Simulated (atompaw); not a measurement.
## PBEsol PAW (atompaw) dataset for Ag (Z = 47), scalar-relativistic all-electron reference.

* Element: Ag
* Generator: atompaw 4.2.0.5
* Type: PAW
* Functional: PBEsol
* Relativity: scalar-relativistic
* Frozen core: [Kr]
* Valence charge: 11
* Reference configuration: 4d10 5s0 5p1
* Partial waves: 5s (bound, empty): rc 3.00 bohr; 5s channel at 0.9 Ry: rc 3.00 bohr; 5p (bound): rc 3.00 bohr; 5p channel at 3.9 Ry: rc 3.00 bohr; 4d (bound): rc 1.60 bohr; 4d channel at -0.15 Ry: rc 1.60 bohr
* Local potential: vpsmatchnc scheme with l = 3 at -0.5 Ry, radius 3.00 bohr
* Core correction: smooth core density matched at 2.25 bohr
* Augmentation charge: sinc compensation charge, radius 2.70 bohr; PAW radius 3.00 bohr; waves and projectors: custom polynom gramschmidtortho

Question: Does the generator finish with these settings?

Answer: No. atompaw 4.2.0.5 stopped with "atompaw: The overlap operator has at least one negative eigenvalue!": the overlap operator built from these waves and projectors is not positive definite.

Run time: the atompaw run behind this lasted 10 s of wall time on one thread (processor not recorded).
